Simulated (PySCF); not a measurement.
# Si 2p3/2 core levels and what the atom is bonded to

Gas-phase molecules, one conformer each, relaxed by PBE0-D3(BJ)/def2-SVP with no frequency check. Core levels by delta-SCF with SCAN, pcX-2 on the ionised atom and pcseg-1 elsewhere, spin-free X2C (2p3/2 is the spin-free 2p value less a third of a first-order spin-orbit splitting); energies from the vacuum level.

```csv
structure (SMILES),Si bonded to,mean electronegativity of these (Pauling),Si 2p3/2 (eV)
[SiH3]S[SiH]1S[SiH2]S[SiH2]S1,3 S + 1 H,2.49,107.92
C[SiH](N)P[SiH3],1 C + 1 N + 1 P + 1 H,2.50,106.54
C[Si]([GeH3])([GeH3])[O][GeH3],1 C + 2 Ge + 1 O,2.50,106.54
C[Si](O)([SiH3])C[SiH3],2 C + 1 O + 1 Si,2.61,106.63
N#C[Si](Cl)(Cl)P[SiH3],1 C + 2 Cl + 1 P,2.76,?
Cl[Si](Cl)(Cl)[O][GeH3],3 Cl + 1 O,3.23,109.65
```

Fit a straight line to the complete rows and predict the core level of Si in N#C[Si](Cl)(Cl)P[SiH3], bonded to 1 C + 2 Cl + 1 P.

E = 97.598 + 3.698·χ (5 points, rms 0.60 eV, correlation 0.868). At 2.76 this gives 107.80 eV; the calculation itself gave 109.32 eV, so the fit is off by 1.52. One far point carries much of this line.

For scale, for N#C[Si](Cl)(Cl)P[SiH3]: the job took 43 s on 1 thread of Arm Neoverse V1 (aarch64), shared host, peak memory 0.67 GiB, launched as `OMP_NUM_THREADS=1 python cluster_run.py task.json out`.
